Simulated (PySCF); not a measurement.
Telling isomers of C₄HClN₄ apart by NMR

PySCF 2.14 calculation with structure optimised with GFN2-xTB and shielding tensors at PBE0/pcSseg-1 (GIAO); no solvent model, single conformer, averaged over atoms made equivalent by symmetry, fast rotation or ring inversion, non-relativistic.

Shifts are taken against calculated references (same method and geometry level): TMS for 1H (σ = 31.72 ppm), 13C (σ = 186.93 ppm). Where no couplings were computed, multiplicities follow the n + 1 count of equivalent neighbours, and m marks all less simple cases (inequivalent or close neighbours, rings, F or P nearby). Shifts are as computed. Against solution values, carbons near 30 ppm lie about +3 ppm off and those near 130 ppm about +5 ppm; carbons on Cl a further +6 ppm. Of 1211 compounds with measured shifts, 218 miss one by over three times the rms of a fit or turn the order of signals round; such compounds aren't used in these exercises. Carbons bonded to Cl come out too deshielded.

(1) Tabulate the signals of `N#Cc1cc(Cl)nnn1`, `N#Cc1ncnc(Cl)n1` and their relative energies.

(2) What is the quickest way to tell N#Cc1cc(Cl)nnn1 from N#Cc1ncnc(Cl)n1?

Results:

(1) 
```json
{"SMILES": "N#Cc1cc(Cl)nnn1", "carbon types": "3×C 1×CH", "δC": "171.1, 141.2, 130.6, 120.1", "δH": "7.57 (s, 1H)", "E rel. (kcal/mol)": "45.3"}
{"SMILES": "N#Cc1ncnc(Cl)n1", "carbon types": "3×C 1×CH", "δC": "184.3, 173.5, 159.0, 119.5", "δH": "9.31 (s, 1H)", "E rel. (kcal/mol)": "0.0"}
```

Energies are electronic energies at PBE0/pcSseg-1 on these geometries, without zero-point or thermal terms, each for the one conformer computed, which needn't be the lowest.

(2) Both give the same number of carbon signals, with the same numbers of each carbon type, so the positions decide. The first has an aromatic CH at 130.6 ppm, the second an aromatic CH between two ring heteroatoms at 173.5 ppm. Their most deshielded carbons lie at 171.1 and 184.3 ppm. In the proton spectra the most deshielded non-exchanging signals are 7.57 (s, 1H) and 9.31 (s, 1H).

Time and hardware: of two timed runs behind this (PBE0/pcSseg-1 NMR shielding; inputs of 10 atoms), the shorter took 22 s of wall time and the longer 73 s, on one thread (processor not recorded).
